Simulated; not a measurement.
A set of 12 reactions (ligand exchange), with CCSD(T)/CBS values in kJ/mol:

```
                                                                  reaction      ΔE
        `[OH][Ge]1([SH])[CH2][O]1` + H–F → `[F][Ge]1([SH])[CH2][O]1` + H₂O   -23.3
                       `O[SiH](O)N[SiH3]` + NH₃ → `N[SiH](O)N[SiH3]` + H₂O    47.7
`F[SiH](Cl)[SiH2]Cl` + `CN[SiH2]Cl` → `CN([SiH2]Cl)[SiH2]Cl` + `F[SiH2]Cl`   -80.2
                    `[CH3][Ga]([F])[Br]` + HBr → `[F][Ga]([Br])[Br]` + CH₄  -113.1
      `[SiH3][SiH]1COC1` + `CC[SiH2]O` → `CC[SiH2]O[SiH3]` + `C1OC[SiH2]1`  -103.2
               `C[Se][InH][F]` + `CC(C)N` → `CC(C)[NH][InH][F]` + `C[SeH]`    92.4
                   `CCC[SiH3]` + `OBN[SiH3]` → `OBN([SiH3])[SiH3]` + `CCC`   -57.4
                `C=C[SiH2][NH][GeH3]` + HCl → `Cl[SiH2][NH][GeH3]` + `C=C`  -107.4
      `[NH]=[Ta]([OH])([OH])[F]` + NH₃ → `[NH]=[Ta]([NH2])([OH])[F]` + H₂O    44.0
                       `CCC[SiH3]` + `OB(Cl)CF` → `FCB(Cl)O[SiH3]` + `CCC`  -108.4
                                 `B[SiH](C)OC` + NH₃ → `CO[SiH](C)N` + BH₃   -87.5
                `CN(C)[Si](O)(O)N(C)C` + HBr → `CN(C)[Si](O)(O)Br` + `CNC`   -42.0
```

Isolated molecules relaxed with PBE0-D4/def2-TZVP; ΔE leaves out vibrations. CCSD(T)/CBS is the MP2 limit (def2-TZVPP, def2-QZVPP) plus CCSD(T) − MP2 in def2-TZVPP, frozen cores. This one scheme is used for every species. DFT in def2-TZVPP. B3LYP here is the variant with VWN-RPA as its local correlation; programs differ in this. def2 core potentials past Kr. For Br, Ga, Ge, In, Se, Ta outer-core shells are correlated without core-valence functions, which leaves a few kJ/mol of doubt a bond. Scalar relativity is left out up to krypton. Each species was taken in one conformer, which may not be the lowest.

Problem. Give the mean, mean absolute and largest difference (level minus CCSD(T)/CBS, kJ/mol) for: PBE0-D4, B2PLYP, PBE, r2SCAN, PBE0, B3LYP, HF/def2-TZVPP, MP2/def2-TZVPP, SCS-MP2/def2-TZVPP, CCSD/def2-TZVPP, CCSD(T)/def2-TZVPP, MP2/def2-QZVPP, HF/CBS(def2), CCSD/CBS(def2). (Best estimate.)

Solution. The program gave:
```
             level  mean  mean absolute  largest
           PBE0-D4   5.4            7.1     17.8
            B2PLYP  -0.6            4.1      7.1
               PBE   8.4           11.3     28.9
            r2SCAN   2.3            6.1     10.9
              PBE0   5.6            8.7     21.1
             B3LYP   1.5            6.1     14.6
     HF/def2-TZVPP  -7.3           13.7    -29.3
    MP2/def2-TZVPP  -2.4            3.9    -12.0
SCS-MP2/def2-TZVPP  -3.3            4.9    -11.5
   CCSD/def2-TZVPP  -0.1            2.6      5.8
CCSD(T)/def2-TZVPP   0.7            2.3      7.3
    MP2/def2-QZVPP  -3.1            3.5    -10.9
      HF/CBS(def2)  -8.2           14.2    -32.5
    CCSD/CBS(def2)  -0.8            1.5     -4.5
```

The largest T1 diagnostic in the set is 0.019, for `[NH]=[Ta]([OH])([OH])[F]` (customary mark 0.02).

CCSD(T)/CBS is a level of theory with its own doubt, and the functionals carry their triple-zeta basis error, so these figures describe this set and don't rank the functionals.

Wall times of runs on species here (2 to 23 atoms): PBE0-D4/def2-TZVPP single point (41 runs), 0.15 to 4.5 s each on 2 to 4 threads, plus one NVIDIA H100 GPU for 6 of the runs; CCSD(T)/def2-QZVPP single point (9 runs), 0.75 to 14 s each on 2 threads, plus one NVIDIA H100 GPU for 2 of the runs; MP2/def2-QZVPP single point (32 runs), 4.4 to 38 s each on 2 to 4 threads, plus one NVIDIA H100 GPU for 6 of the runs; PBE0-D4/def2-TZVP relaxation (41 runs), 0.65 s to 2.2 min each on 2 to 4 threads, plus one NVIDIA H100 GPU for 6 of the runs; CCSD(T)/def2-TZVPP single point (41 runs), 0.25 s to 6.9 min each on 2 to 4 threads, plus one NVIDIA H100 GPU for 6 of the runs; PBE0-D4/def2-TZVP vibrational analysis (32 runs), 0.8 s to 3.8 min each on 2 to 4 threads, plus one NVIDIA H100 GPU for 2 of the runs. They ran on various AMD EPYC, Arm Neoverse and Intel Xeon processors (where recorded). Some hosts and some GPUs were shared with other jobs. The program was a development build.
